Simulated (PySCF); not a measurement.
HSi, charge +1, singlet, geometry from GFN2-xTB (a state made from the parent by changing its charge); CCSD(T)/3-21G run with PySCF.

PySCF was given this input:
```python
from pyscf import gto, scf, cc

mol = gto.M(
    atom='''
Si   -0.00000000   -0.00000000   -0.10010527
H     0.00000000    0.00000000    1.40147376
''',
    basis='3-21g',
    charge=1,
    verbose=5,
)

mf = scf.RHF(mol)
mf.kernel()

mycc = cc.CCSD(mf)
mycc.iterative_damping = 0.8
mycc.kernel()
et = mycc.ccsd_t()
print('E(CCSD(T)) = %.10f' % (mycc.e_tot + et))
```

Task: Predict the main parts of the log of this PySCF run.

Result: 
```
PySCF version 2.14.0

[INPUT] verbose = 5
[INPUT] max_memory = 4000
[INPUT] num. atoms = 2
[INPUT] num. electrons = 14
[INPUT] charge = 1
[INPUT] spin (= nelec alpha-beta = 2S) = 0
[INPUT] symmetry False subgroup None
[INPUT] Mole.unit = angstrom
[INPUT] Symbol           X                Y                Z      unit          X                Y                Z       unit  Magmom
[...]
[INPUT] ---------------- BASIS SET ----------------
[INPUT] l, kappa, [nprim/nctr], expnt,             c_1 c_2 ...
[INPUT] H
[...]
                                0.824547          0.904691
[...]
[INPUT] Si
[...]
                                137.336           0.386229
                                29.7601           0.67238
[...]
                                8.31729           0.10741
                                2.21645           0.951446
[...]
                                0.302422          1.25165
[...]
                                8.31729           0.457578
                                2.21645           0.607427
[...]
                                0.302422          0.956883
[...]
nuclear repulsion = 4.93379356321991
number of shells = 9
number of NR pGTOs = 30
number of NR cGTOs = 15
basis = 3-21g
ecp = {}

******** <class 'pyscf.scf.hf.RHF'> ********
method = RHF
initial guess = minao
damping factor = 0
level_shift factor = 0
DIIS = <class 'pyscf.scf.diis.CDIIS'>
diis_start_cycle = 1
diis_space = 8
diis_damp = 0
SCF conv_tol = 1e-09
SCF conv_tol_grad = None
SCF max_cycles = 50
direct_scf = True
direct_scf_tol = 1e-13
Set gradient conv threshold to 3.16228e-05
Initial guess from minao.
E1 = -409.61649338011586  E2 = 117.25736237011382  Ecoul = 137.65168580867928  Exc = -20.39432343856545
init E= -287.425337446782
cond(S) = 35.16338225243421
[...]
  mo_energy =
[-6.82391762e+01 -6.06376674e+00 -4.15297550e+00 -4.14999649e+00
 -4.14999649e+00 -6.55694851e-01 -2.53226734e-01 -6.37355520e-02
 -6.37355520e-02  1.86373427e-01  4.23817762e-01  5.07248334e-01
  5.28483192e-01  5.28483192e-01  1.27710034e+00]
E1 = -403.0195169314585  E2 = 110.48053950793587  Ecoul = 130.7780377204864  Exc = -20.297498212550522
cycle= 1 E= -287.605183860303  delta_E= -0.18  |g|= 0.21  |ddm|= 1.18
[...]
  mo_energy =
[-6.88087335e+01 -6.58048936e+00 -4.67130204e+00 -4.67130204e+00
 -4.66952963e+00 -9.59074027e-01 -6.80095747e-01 -2.97812870e-01
 -2.97812870e-01 -5.64348847e-02  1.19945511e-01  2.08015211e-01
  2.11396606e-01  2.11396606e-01  1.05450915e+00]
[...]
  2.44687152e-01  2.44687152e-01  1.05304201e+00]
E1 = -404.3088176569536  E2 = 111.74465067281818  Ecoul = 132.12556230448493  Exc = -20.38091163166675
cycle= 6 E= -287.630373420915  delta_E= -5.19e-09  |g|= 9.56e-06  |ddm|= 0.000385
[...]
  mo_energy =
[-6.86727681e+01 -6.47091934e+00 -4.55961066e+00 -4.55961066e+00
 -4.55836335e+00 -9.33281436e-01 -6.55205489e-01 -2.61546998e-01
 -2.61546998e-01 -3.62968045e-02  1.41177472e-01  2.34586546e-01
  2.44687448e-01  2.44687448e-01  1.05303781e+00]
E1 = -404.3088153525015  E2 = 111.74464836829634  Ecoul = 132.1255587731739  Exc = -20.380910404877568
cycle= 7 E= -287.630373420985  delta_E= -6.97e-11  |g|= 8.6e-07  |ddm|= 3.64e-05
[...]
  mo_energy =
[-6.86727681e+01 -6.47091938e+00 -4.55961069e+00 -4.55961069e+00
 -4.55836345e+00 -9.33281492e-01 -6.55205544e-01 -2.61547019e-01
 -2.61547019e-01 -3.62968330e-02  1.41177528e-01  2.34586642e-01
  2.44687457e-01  2.44687457e-01  1.05303792e+00]
E1 = -404.308815161303  E2 = 111.74464817709762  Ecoul = 132.1255584870608  Exc = -20.380910309963184
Extra cycle  E= -287.630373420985  delta_E= -2.27e-13  |g|= 2.36e-07  |ddm|= 1.94e-06
converged SCF energy = -287.630373420985

******** <class 'pyscf.cc.ccsd.CCSD'> ********
CC2 = 0
CCSD nocc = 7, nmo = 15
max_cycle = 50
direct = 0
conv_tol = 1e-07
conv_tol_normt = 1e-05
diis_space = 6
diis_start_cycle = 0
diis_start_energy_diff = 1e+09
Init t2, MP2 energy = -287.669230989261  E_corr(MP2) -0.0388575682757558
Init E_corr(CCSD) = -0.0388575682757839
cycle = 1  E_corr(CCSD) = -0.0474248852135916  dE = -0.00856731694  norm(t1,t2) = 0.0493812
cycle = 2  E_corr(CCSD) = -0.0518577194530416  dE = -0.00443283424  norm(t1,t2) = 0.0280352
cycle = 3  E_corr(CCSD) = -0.0573058851091415  dE = -0.00544816566  norm(t1,t2) = 0.0163487
cycle = 4  E_corr(CCSD) = -0.0570652146097961  dE = 0.000240670499  norm(t1,t2) = 0.00195071
cycle = 5  E_corr(CCSD) = -0.0571113783093413  dE = -4.61636995e-05  norm(t1,t2) = 0.000502462
cycle = 6  E_corr(CCSD) = -0.0570666195442813  dE = 4.47587651e-05  norm(t1,t2) = 0.000182143
cycle = 7  E_corr(CCSD) = -0.0570750588486262  dE = -8.43930434e-06  norm(t1,t2) = 6.01221e-05
cycle = 8  E_corr(CCSD) = -0.0570741959447941  dE = 8.62903832e-07  norm(t1,t2) = 1.16142e-05
cycle = 9  E_corr(CCSD) = -0.0570742685609173  dE = -7.26161232e-08  norm(t1,t2) = 2.39725e-06
CCSD converged
E(CCSD) = -287.6874476895464  E_corr = -0.05707426856091731
CCSD(T) correction = -0.000455110680628182
E(CCSD(T)) = -287.6879028002
```
